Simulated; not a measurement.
Tm57+, configuration [Ne] 3s2 (the NIST ground configuration). All-electron calculation, Dirac Kohn-Sham, Wu-Cohen GGA, spin-unpolarised, spherical densities, point nucleus. Program: a radial shooting solver on a logarithmic mesh with Libxc functionals.

Normalised radial functions P(r) = r R(r) (large component), r in bohr:

r          2p3/2    3p1/2
0.001247  0.0137   0.0345
0.001547  0.0206   0.0442
0.001921  0.0309   0.0570
0.002384  0.0462   0.0741
0.002958  0.0688   0.0971
0.003672  0.1021   0.1280
0.004557  0.1504   0.1698
0.005656  0.2201   0.2257
0.007019  0.3192   0.3003
0.008711  0.4578   0.3984
0.01081   0.6478   0.5249
0.01342   0.9012   0.6834
0.01665   1.2279   0.8734
0.02067   1.6307   1.0873
0.02565   2.0981   1.3041
0.03184   2.5966   1.4843
0.03951   3.0632   1.5659
0.04904   3.4069   1.4682
0.06086   3.5241   1.1094
0.07494   3.3470   0.4753
0.093     2.8499  -0.4403
0.1154    2.1213  -1.4447
0.1433    1.3374  -2.2470
0.1778    0.6867  -2.5534
0.2207    0.2733  -2.2524
0.2739    0.0793  -1.5330
0.3399    0.0155  -0.7790
0.4218    0.0019  -0.2802
0.5236    0.0001  -0.0662
0.6498    0.0000  -0.0094

2p3/2: eigenvalue -12906.9 eV, 0 radial nodes, <r> = 0.0760 bohr, 90 % of the charge inside 0.123 bohr. 3p1/2 (empty): eigenvalue -5727.6 eV, 1 radial node at r = 0.0843 bohr, <r> = 0.188 bohr, 90 % of the charge inside 0.279 bohr.

The calculation behind this took 0.05 s on one thread (processor not recorded).
